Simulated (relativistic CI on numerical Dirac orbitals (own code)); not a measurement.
## Rg LXXV: computed level list

Computed by Dirac-Coulomb-Breit CI, separate exchange-only KLI orbitals for each configuration, a model potential for QED, unscaled Slater integrals (own radial code, finite nucleus).

CI space (outside the closed core [Ar] 3d10): 4s2.4p6.4d, 4s2.4p6.4f, 4s2.4p5.4d2, 4s2.4p5.4d.4f, 4s.4p6.4d2, 4s.4p6.4d.4f, 4s2.4p6.5s, 4s2.4p6.5p, 4s2.4p5.4d.5s, 4s2.4p6.5d, 4s2.4p6.5f, 4s2.4p6.5g, 4s2.4p5.4d.5p, 4s.4p6.4f.5s, 4p6.4d2.4f, 4s2.4p5.4d.5d, 4s2.4p6.6s, 4p6.4d3, 4p5.4d4, 4p5.4d3.4f, 4p6.4d.4f2, 4p6.4f3, 4p5.4d2.4f2, 4p5.4d.4f3, 4p6.4f2.5s, 4s.4p6.4f2, 4s.4p5.4f3, 4s.4p6.4f.5p, 4s.4p5.4f2.5p, 4p6.4f2.5p. Double excitations out of closed p, d and f shells are left out; levels of such configurations are missing from the list, as are those of other unlisted configurations, and high levels can miss mixing partners. These lack a partner that the ground configuration has and come out too high: 4s2.4p5.4d.5s, 4s2.4p5.4d.5p, 4s2.4p5.4d.5d, 4s2.4p6.5d, 4s2.4p6.5f.

The lowest level is 4s2.4p6.4d 2D_3/2, with 100 % of that term; Hund's rules for 4s2.4p6.4d give 2D with J = 3/2, in agreement.

```csv
No.,Configuration,Term,J,E (eV),%,jj configuration (%)
1,4s2.4p6.4d,2D,3/2,0.000,100,4d3/2 (100)
2,4s2.4p6.4d,2D,5/2,156.746,100,4d5/2 (100)
3,4p5.4d2(3F),4D°,3/2,296.442,34,4p3/2^3 4d3/2^2 (100)
4,4p5.4d2(3F),4D°,1/2,301.141,76,4p3/2^3 4d3/2^2 (98)
5,4p5.4d2(3F),4F°,5/2,303.449,31,4p3/2^3 4d3/2^2 (99)
6,4p5.4d2(3F),2G°,7/2,304.732,35,4p3/2^3 4d3/2^2 (100)
7,4p5.4d2(1S),2P°,3/2,321.347,37,4p3/2^3 4d3/2^2 (99)
8,4p5.4d2(3F),4D°,5/2,447.471,46,4p3/2^3 4d3/2 4d5/2 (99)
9,4p5.4d2(3F),4G°,9/2,452.560,69,4p3/2^3 4d3/2 4d5/2 (100)
10,4p5.4d2(3F),4F°,7/2,454.791,43,4p3/2^3 4d3/2 4d5/2 (99)
11,4p5.4d2(3F),4D°,3/2,458.778,47,4p3/2^3 4d3/2 4d5/2 (99)
12,4p5.4d2(3P),4P°,5/2,459.273,37,4p3/2^3 4d3/2 4d5/2 (100)
13,4p5.4d2(1G),2H°,11/2,460.658,76,4p3/2^3 4d3/2 4d5/2 (100)
14,4p5.4d2(3F),2G°,7/2,461.800,45,4p3/2^3 4d3/2 4d5/2 (100)
15,4p5.4d2(3P),2S°,1/2,466.024,36,4p3/2^3 4d3/2 4d5/2 (100)
16,4p5.4d2(1G),2G°,7/2,470.692,34,4p3/2^3 4d3/2 4d5/2 (99)
17,4p5.4d2(3P),4D°,5/2,471.144,47,4p3/2^3 4d3/2 4d5/2 (98)
18,4p5.4d2(3P),4S°,3/2,474.075,39,4p3/2^3 4d3/2 4d5/2 (100)
19,4p5.4d2(1G),2G°,9/2,475.001,66,4p3/2^3 4d3/2 4d5/2 (100)
20,4p5.4d2(1G),2F°,5/2,479.958,47,4p3/2^3 4d3/2 4d5/2 (59)
21,4p5.4d2(3F),2D°,3/2,498.528,48,4p3/2^3 4d3/2 4d5/2 (99)
22,4p5.4d2(3P),2P°,1/2,506.978,74,4p3/2^3 4d3/2 4d5/2 (98)
23,4s2.4p6.4f,2F°,5/2,536.039,58,4f5/2 (58)
24,4s2.4p6.4f,2F°,7/2,558.359,92,4f7/2 (92)
25,4p5.4d2(3F),4G°,11/2,608.402,76,4p3/2^3 4d5/2^2 (100)
26,4p5.4d2(1D),2D°,5/2,614.066,53,4p3/2^3 4d5/2^2 (100)
27,4p5.4d2(3F),4F°,9/2,617.121,52,4p3/2^3 4d5/2^2 (100)
28,4p5.4d2(1D),2F°,7/2,621.722,49,4p3/2^3 4d5/2^2 (97)
29,4p5.4d2(1D),2P°,1/2,624.692,60,4p3/2^3 4d5/2^2 (100)
30,4p5.4d2(1S),2P°,3/2,642.167,55,4p3/2^3 4d5/2^2 (100)
31,4p5.4d2(3F),2F°,7/2,644.292,46,4p3/2^3 4d5/2^2 (95)
32,4p5.4d2(3P),2P°,3/2,660.057,57,4p3/2^3 4d5/2^2 (99)
33,4p5.4d2(3F),2D°,5/2,663.727,58,4p3/2^3 4d5/2^2 (98)
34,4s2.4p5.4d.4f,4G,5/2,787.574,82,4p3/2^3 4d3/2 4f5/2 (100)
35,4s2.4p5.4d.4f,2I,11/2,799.956,48,4p3/2^3 4d3/2 4f5/2 (100)
36,4s2.4p5.4d.4f,4H,7/2,801.925,35,4p3/2^3 4d3/2 4f5/2 (97)
37,4s2.4p5.4d.4f,4F,3/2,805.244,33,4p3/2^3 4d3/2 4f5/2 (100)
38,4s2.4p5.4d.4f,4D,1/2,805.802,61,4p3/2^3 4d3/2 4f5/2 (99)
39,4s2.4p5.4d.4f,4H,9/2,807.012,31,4p3/2^3 4d3/2 4f5/2 (100)
40,4s2.4p5.4d.4f,2D,5/2,807.704,29,4p3/2^3 4d3/2 4f5/2 (99)
41,4s2.4p5.4d.4f,2F,7/2,810.961,32,4p3/2^3 4d3/2 4f5/2 (100)
42,4s2.4p5.4d.4f,4F,3/2,817.018,68,4p3/2^3 4d3/2 4f5/2 (96)
43,4s2.4p5.4d.4f,4F,5/2,818.011,30,4p3/2^3 4d3/2 4f5/2 (98)
44,4s2.4p5.4d.4f,2H,9/2,822.912,39,4p3/2^3 4d3/2 4f5/2 (99)
45,4s2.4p5.4d.4f,4G,7/2,825.230,30,4p3/2^3 4d3/2 4f5/2 (99)
46,4s2.4p5.4d.4f,4P,1/2,828.014,43,4p3/2^3 4d3/2 4f5/2 (97)
47,4s2.4p5.4d.4f,2D,5/2,834.168,35,4p3/2^3 4d3/2 4f5/2 (99)
48,4s2.4p5.4d.4f,2P,3/2,836.068,29,4p3/2^3 4d3/2 4f5/2 (97)
49,4s2.4p5.4d.4f,4D,7/2,852.731,28,4p3/2^3 4d3/2 4f7/2 (99)
50,4s2.4p5.4d.4f,2H,11/2,856.605,37,4p3/2^3 4d3/2 4f7/2 (99)
51,4s2.4p5.4d.4f,4F,9/2,858.990,39,4p3/2^3 4d3/2 4f7/2 (98)
52,4s2.4p5.4d.4f,4I,13/2,862.645,46,4p3/2^3 4d3/2 4f7/2 (97)
53,4s2.4p5.4d.4f,4D,7/2,863.500,29,4p3/2^3 4d3/2 4f7/2 (99)
54,4s2.4p5.4d.4f,2F,5/2,863.515,39,4p3/2^3 4d3/2 4f7/2 (97)
55,4s2.4p5.4d.4f,2G,9/2,866.115,37,4p3/2^3 4d3/2 4f7/2 (98)
56,4s2.4p5.4d.4f,2F,5/2,870.606,49,4p3/2^3 4d3/2 4f7/2 (98)
57,4s2.4p5.4d.4f,4G,9/2,871.437,30,4p3/2^3 4d3/2 4f7/2 (97)
58,4s2.4p5.4d.4f,2D,3/2,872.861,27,4p3/2^3 4d3/2 4f7/2 (98)
59,4s2.4p5.4d.4f,2G,7/2,872.870,41,4p3/2^3 4d3/2 4f7/2 (97)
60,4s2.4p5.4d.4f,4H,11/2,875.802,35,4p3/2^3 4d3/2 4f7/2 (97)
61,4s2.4p5.4d.4f,2G,7/2,875.991,30,4p3/2^3 4d3/2 4f7/2 (98)
62,4s2.4p5.4d.4f,2D,3/2,877.069,44,4p3/2^3 4d3/2 4f7/2 (96)
63,4s2.4p5.4d.4f,4P,5/2,879.583,36,4p3/2^3 4d3/2 4f7/2 (99)
64,4s2.4p5.4d.4f,2P,1/2,880.490,46,4p3/2^3 4d3/2 4f7/2 (96)
65,4s2.4p5.4d.4f,4F,5/2,960.066,31,4p3/2^3 4d5/2 4f5/2 (99)
66,4s2.4p5.4d.4f,4F,7/2,961.764,38,4p3/2^3 4d5/2 4f5/2 (98)
67,4s2.4p5.4d.4f,4P,3/2,962.334,40,4p3/2^3 4d5/2 4f5/2 (99)
68,4s2.4p5.4d.4f,4H,11/2,963.876,42,4p3/2^3 4d5/2 4f5/2 (99)
69,4s2.4p5.4d.4f,4G,9/2,966.425,41,4p3/2^3 4d5/2 4f5/2 (97)
70,4s2.4p5.4d.4f,2F,5/2,968.579,35,4p3/2^3 4d5/2 4f5/2 (97)
```

Energies count from the lowest computed level; ° marks odd parity. Percentages are summed over parent terms; the parents shown are those of the largest component, closed shells are left out there. Filled j subshells are mostly left out of the jj labels.

The mean weight of the leading LS term, summed over parents, in these 70 levels is 47 %, and that of the leading jj configuration (from the same eigenvectors) 97 %, so jj coupling describes them better and the LS labels are nominal.

At this charge energies of transitions that change n are usually good to better than 1 %, and those within a shell (Δn = 0) to a few per cent.

LS names give the leading component of a level, which can be under half, so a name can repeat, a term be missing and a line seem to break the LS rules.

Timing: the calculation behind this took 16 s (wall time) on one thread of Intel Xeon Platinum 8375C (Ice Lake). The host was shared with other jobs.
